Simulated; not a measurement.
Question: Calculated with a radial shooting solver on a logarithmic mesh with Libxc functionals: scalar-relativistic Kohn-Sham, PBEsol, spin-polarised, spherical densities, finite nucleus; open shells are filled with parallel spins first (spin-orbit coupling, left out, can overturn this in heavy ions); Fermi nuclear charge, rms radius of each element as measured or else 0.836 A^(1/3) + 0.57 fm. Each species is in its NIST ground configuration. Rank Re, Mn, Tc, Bh by Delta-SCF ionisation energy (eV), largest first.

Answer: Bh 9.531, Re 7.613, Mn 7.186, Tc 6.839.

Time and hardware: 8 timed runs behind this took 0.14 to 0.4 s of wall time each (median 0.25 s), on one thread (processor not recorded).
